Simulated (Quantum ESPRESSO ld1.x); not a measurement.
ld1.x (Quantum ESPRESSO 7.5) input

```
 &input
    zed=84.0,
    iswitch=1,
    rel=2,
    dft='BLYP',
    config='[Kr] 4d10 4f14 5s2 5p1',
    rel_dist='average',
    verbosity='high',
    lsmall=.true.,
    prefix='ld1',
    max_out_wfc=37,
    file_charge='ld1.rho',
 /
```

Command: `OMP_NUM_THREADS=1 ld1.x < ld1.in > ld1.out`

It prints, in part:

```
     Program LD1 v.7.5 starts

     --------------------------- All-electron run ----------------------------

     dirac relativistic calculation

     atomic number is 84.00
     dft =BLYP   lsd =0 sic =0 latt =0  beta=0.20 tr2=1.0E-14
     Exchange-correlation= BLYP
                           (   1   3   1   3   0   0   0)
     mesh =2131 r(mesh) = 100.40211 a.u. xmin = -8.00 dx = 0.00800
     1 Ry =  13.60569312 eV, c = 137.03599908

     n l j   nl                  e(Ry)          e(Ha)          e(eV)
     Spin orbit split results
     1 0 0.5 1S 1( 2.00)   -6882.443435913   -3441.221717957 -93640.4133254
     2 0 0.5 2S 1( 2.00)   -1271.613624103    -635.806812052 -17301.1847406
     2 1 0.5 2P 1( 2.00)   -1223.741567749    -611.870783875 -16649.8522326
     2 1 1.5 2P 1( 4.00)   -1042.999039357    -521.499519678 -14190.7248571
     3 0 0.5 3S 1( 2.00)    -336.027554838    -168.013777419  -4571.8877920
     3 1 0.5 3P 1( 2.00)    -314.416496586    -157.208248293  -4277.8543654
     3 1 1.5 3P 1( 4.00)    -273.731537452    -136.865768726  -3724.3072967
     4 0 0.5 4S 1( 2.00)    -105.321965844     -52.660982922  -1432.9783464
     4 1 0.5 4P 1( 2.00)     -95.860590746     -47.930295373  -1304.2497803
     4 1 1.5 4P 1( 4.00)     -85.638306934     -42.819153467  -1165.1685237
     3 2 1.5 3D 1( 4.00)    -238.551328498    -119.275664249  -3245.6561696
     3 2 2.5 3D 1( 6.00)    -229.947453527    -114.973726763  -3128.5944871
     4 2 1.5 4D 1( 4.00)     -70.278493966     -35.139246983   -956.1876220
     4 2 2.5 4D 1( 6.00)     -68.347273693     -34.173636847   -929.9120317
     4 3 2.5 4F 1( 6.00)     -48.300391985     -24.150195992   -657.1603111
     4 3 3.5 4F 1( 8.00)     -47.831421834     -23.915710917   -650.7796471
     5 0 0.5 5S 1( 2.00)     -45.209700507     -22.604850254   -615.1093113
     5 1 0.5 5P 1( 0.33)     -41.485935317     -20.742967658   -564.4449048
     5 1 1.5 5P 1( 0.67)     -38.709006583     -19.354503292   -526.6628647
     Averaged results
     1 0     1S 1( 2.00)   -6882.443435913   -3441.221717957 -93640.4133254
     2 0     2S 1( 2.00)   -1271.613624103    -635.806812052 -17301.1847406
     2 1     2P 1( 6.00)   -1103.246548821    -551.623274410 -15010.4339823
     3 0     3S 1( 2.00)    -336.027554838    -168.013777419  -4571.8877920
     3 1     3P 1( 6.00)    -287.293190497    -143.646595248  -3908.8229862
     4 0     4S 1( 2.00)    -105.321965844     -52.660982922  -1432.9783464
     4 1     4P 1( 6.00)     -89.045734871     -44.522867435  -1211.5289426
     3 2     3D 1(10.00)    -233.389003515    -116.694501758  -3175.4191601
     4 2     4D 1(10.00)     -69.119761802     -34.559880901   -940.4222678
     4 3     4F 1(14.00)     -48.032409042     -24.016204521   -653.5142174
     5 0     5S 1( 2.00)     -45.209700507     -22.604850254   -615.1093113
     5 1     5P 1( 1.00)     -39.634649495     -19.817324747   -539.2568781

     final scf error:  8.0E-15 reached in  23 iterations

     Etot =  -44160.028452 Ry,  -22080.014226 Ha, -600827.795420 eV

     Ekin =   51956.840345 Ry,   25978.420172 Ha,  706908.825371 eV
     Encl = -109839.998726 Ry,  -54919.999363 Ha,-1494449.315302 eV
     Eh   =   14502.174359 Ry,    7251.087180 Ha,  197312.133945 eV
     Exc  =    -779.044429 Ry,    -389.522215 Ha,  -10599.439434 eV

     normalization and overlap integrals

     s(1S/1S) =  1.000000  <r> =   0.0155  <r2> =    0.0003  r(max) =   0.0094
     LC norm =  0.89654142 + SC norm =  0.10345858 =  1.00000000
     s(2S/2S) =  1.000000  <r> =   0.0646  <r2> =    0.0050  r(max) =   0.0553
     LC norm =  0.97603195 + SC norm =  0.02396805 =  1.00000000
     s(2P/2P) =  1.000000  <r> =   0.0529  <r2> =    0.0035  r(max) =   0.0408
     LC norm =  0.97594152 + SC norm =  0.02405848 =  1.00000000
     s(2P/2P) =  1.000000  <r> =   0.0621  <r2> =    0.0047  r(max) =   0.0483
     LC norm =  0.97899275 + SC norm =  0.02100725 =  1.00000000
     s(3S/3S) =  1.000000  <r> =   0.1679  <r2> =    0.0324  r(max) =   0.1565
     LC norm =  0.99188997 + SC norm =  0.00811003 =  1.00000000
     s(3P/3P) =  1.000000  <r> =   0.1585  <r2> =    0.0294  r(max) =   0.1456
     LC norm =  0.99194326 + SC norm =  0.00805674 =  1.00000000
     s(3P/3P) =  1.000000  <r> =   0.1752  <r2> =    0.0356  r(max) =   0.1616
     LC norm =  0.99283355 + SC norm =  0.00716645 =  1.00000000
     s(4S/4S) =  1.000000  <r> =   0.3681  <r2> =    0.1530  r(max) =   0.3483
     LC norm =  0.99715011 + SC norm =  0.00284989 =  1.00000000
     s(4P/4P) =  1.000000  <r> =   0.3682  <r2> =    0.1543  r(max) =   0.3455
     LC norm =  0.99724549 + SC norm =  0.00275451 =  1.00000000
     s(4P/4P) =  1.000000  <r> =   0.4020  <r2> =    0.1834  r(max) =   0.3773
     LC norm =  0.99758214 + SC norm =  0.00241786 =  1.00000000
     s(3D/3D) =  1.000000  <r> =   0.1519  <r2> =    0.0271  r(max) =   0.1251
     LC norm =  0.99294165 + SC norm =  0.00705835 =  1.00000000
     s(3D/3D) =  1.000000  <r> =   0.1569  <r2> =    0.0288  r(max) =   0.1291
     LC norm =  0.99317615 + SC norm =  0.00682385 =  1.00000000
     s(4D/4D) =  1.000000  <r> =   0.4025  <r2> =    0.1866  r(max) =   0.3683
     LC norm =  0.99777549 + SC norm =  0.00222451 =  1.00000000
     s(4D/4D) =  1.000000  <r> =   0.4129  <r2> =    0.1960  r(max) =   0.3773
     LC norm =  0.99785964 + SC norm =  0.00214036 =  1.00000000
     s(4F/4F) =  1.000000  <r> =   0.4100  <r2> =    0.1972  r(max) =   0.3293
     LC norm =  0.99818423 + SC norm =  0.00181577 =  1.00000000
     s(4F/4F) =  1.000000  <r> =   0.4151  <r2> =    0.2019  r(max) =   0.3319
     LC norm =  0.99821733 + SC norm =  0.00178267 =  1.00000000
     s(5S/5S) =  1.000000  <r> =   0.7430  <r2> =    0.6145  r(max) =   0.7212
     LC norm =  0.99901013 + SC norm =  0.00098987 =  1.00000000
     s(5P/5P) =  1.000000  <r> =   0.7676  <r2> =    0.6578  r(max) =   0.7447
     LC norm =  0.99907026 + SC norm =  0.00092974 =  1.00000000
     s(5P/5P) =  1.000000  <r> =   0.8212  <r2> =    0.7524  r(max) =   0.8003
     LC norm =  0.99915157 + SC norm =  0.00084843 =  1.00000000

     LC charge = 62.41219331 + SC charge =  0.58780669 = 63.00000000

     ------------------------ End of All-electron run ------------------------
```

Run on one thread of a shared host, so times are rough (Intel(R) Xeon(R) Processor @ 2.60GHz): 0.58 s of CPU time, 0.79 s wall, 23 iterations on 2131 mesh points.
